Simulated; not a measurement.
Exchange energies: the exact (Fock) value of the Kohn-Sham orbitals and density-functional approximations, as 100 (|E| - |E exact|)/|E exact|, negative where the magnitude is too small. Species: Am [Rn] 5f7 7s2; Yb [Xe] 4f14 6s2; Sn39+ [Ne] 3s1; Bi47+ [Kr]. Calculated with a radial shooting solver on a logarithmic mesh with Libxc functionals: non-relativistic Kohn-Sham, exchange-only LDA, spin-polarised, spherical densities, point nucleus. Every spin shell is full or empty, so the densities are truly spherical. Functionals are evaluated on that one density, not self-consistently.

| functional | Am | Yb | Sn39+ | Bi47+ |
|---|---|---|---|---|
| exact (hartree) | -454.566 | -275.620 | -84.4821 | -273.393 |
| LDA | -3.51 | -3.78 | -7.87 | -4.76 |
| PBEsol | -1.66 | -1.62 | -3.58 | -2.20 |
| revPBE | -0.25 | +0.03 | -0.36 | -0.24 |
| RPBE | -0.22 | +0.07 | -0.24 | -0.20 |
| PW86 | -0.43 | -0.04 | +0.08 | -0.23 |
| OPTX | +2.10 | +2.01 | +0.11 | +1.42 |
| SOGGA | -1.67 | -1.63 | -3.63 | -2.22 |
| B86b | 0.00 | +0.30 | -0.19 | +0.01 |
| APBE | +0.22 | +0.57 | +0.27 | +0.31 |
| r2SCAN | -0.22 | +0.05 | -0.11 | -0.17 |
| MS2 | -0.66 | -0.39 | -0.22 | -0.61 |
| TASK | -1.71 | -1.78 | -2.66 | -2.15 |
| MVS | +0.04 | +0.25 | -0.41 | -0.03 |

Timing: 4 timed runs behind this needed 0.14 to 0.49 s of wall time each, on one thread (processor not recorded).
